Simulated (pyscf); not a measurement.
## Elimination: `[F][CH]([F])[O][SiH2][O][SiH3]` -> `[O]=[CH][F]` + `[F][SiH2][O][SiH3]`

Gas phase, singlet surface, charge 0. Bonds broken: C2–F3, O4–Si5. Bonds formed: F3–Si5. Single points on ωB97X-D3(BJ)/def2-SVP structures (PySCF, gas phase).

Transition state (Å):

```xyz
13

F     -1.8298    -1.7476    -1.1815
C     -1.5159    -1.7117     0.1001
F     -0.5044    -0.3425     0.1503
O     -2.3535    -1.2690     0.9200
Si    -1.8454     0.6213     1.1008
O     -0.6776     1.7594     1.4438
Si     0.7208     2.3251     0.7413
H     -0.7812    -2.4946     0.3502
H     -2.4982     0.5466     2.4242
H     -2.6606     1.0993    -0.0357
H      1.0013     3.6771     1.2961
H      1.8648     1.4228     1.0549
H      0.5662     2.4227    -0.7399
```

One imaginary mode, 397i cm⁻¹; descent along it reached the two sides named.

```
bond    change  reactant side (Å)  saddle  product side
------  ------  -----------------  ------  ------------
C2–F3   breaks              1.368   1.703           3.0
O4–Si5  breaks              1.698   1.966           3.0
F3–Si5   forms                2.9   1.905         1.634
```

Electronic energies relative to the reactant's lowest minimum found (kcal/mol):

| level | barrier | reaction energy |
|---|---|---|
| ωB97X-D3(BJ)/def2-TZVP | 32.9 | -1.2 |
| PBE/def2-TZVP | 26.3 | -6.5 |
| r²SCAN/def2-TZVP | 29.4 | -2.2 |
| B3LYP-D3(BJ)/def2-TZVP | 31.9 | -4.6 |
| PBE0-D3(BJ)/def2-TZVP | 32.2 | -0.3 |
| M06-2X/def2-TZVP | 35.8 | +1.3 |
| ωB97M-D3(BJ)/def2-TZVP | 31.4 | -3.2 |
| HF/def2-TZVP | 43.8 | -5.9 |

With ωB97M-D3(BJ)/def2-TZVP energies and thermal terms (ideal gas, 1 atm, RRHO with modes under 100 cm⁻¹ raised to 100, one conformer, R ln 2 for chiral ones without a mode under 150 cm⁻¹), in kcal/mol:

```tsv
T (K)	ΔH‡	ΔG‡	ΔH	ΔG
298	29.9	30.3	-5.5	-18.7
600	29.7	30.7	-6.1	-31.9
900	29.3	31.3	-7.1	-44.6
1200	28.8	32.0	-8.2	-56.9
```

This is the saddle that the search found; another between the same sides may lie lower.
